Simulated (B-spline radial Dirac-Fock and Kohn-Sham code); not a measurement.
The computed values come from an atomic code on a B-spline grid: Dirac-Fock orbitals of the configuration average with a finite nucleus.

**Question.** This computed X-ray form factor belongs to an atom or ion in its tabulated ground configuration. Which?

| sin θ/λ (Å⁻¹) | f₀ |
| --- | --- |
| 0.15 | 52.239 |
| 0.3 | 50.054 |
| 0.45 | 46.716 |
| 0.7 | 39.656 |
| 0.9 | 33.746 |
| 1.4 | 22.282 |
| 2 | 15.888 |
| 3.5 | 8.922 |
| 4 | 7.318 |

**Answer.** Po³¹⁺, with 53 electrons in [Kr] 4d10 4f7. f₀ tends to the number of electrons as s goes to zero, which the first rows give only roughly, and the rate of fall reflects the nuclear charge, 84.

**Question.** This computed X-ray form factor belongs to an atom or ion in its tabulated ground configuration. Which?

```
sin θ/λ (Å⁻¹)      f₀
          0.1  75.227
         0.15  73.147
          0.2  70.463
          0.3  64.024
          0.7  41.600
          1.2  26.935
            2  15.913
            4   7.496
            5   5.544
```

**Answer.** At⁸⁺, with 77 electrons in [Xe] 4f14 5d9. f₀ tends to the number of electrons as s goes to zero, which the first rows give only roughly, and the rate of fall reflects the nuclear charge, 85.
